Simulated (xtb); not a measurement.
CN, charge +1, singlet, geometry from GFN2-xTB (a state made from the parent by changing its charge).

Here is a job for xtb.
```
$ xtb mol.xyz --gfn 2 --chrg 1 --alpb benzene --json

# file mol.xyz
2

C     -0.00000000    -0.00000000    -0.59337256
N      0.00000000     0.00000000     0.50860505
```

Question: What does this run give for the total energy, HOMO-LUMO gap, partial charges in atom order?

Answer: 
```yaml
total_energy: -4.350123 Ha
HOMO-LUMO gap: 3.28 eV
partial_charges_in_atom_order: C1 0.45, N2 0.55
```
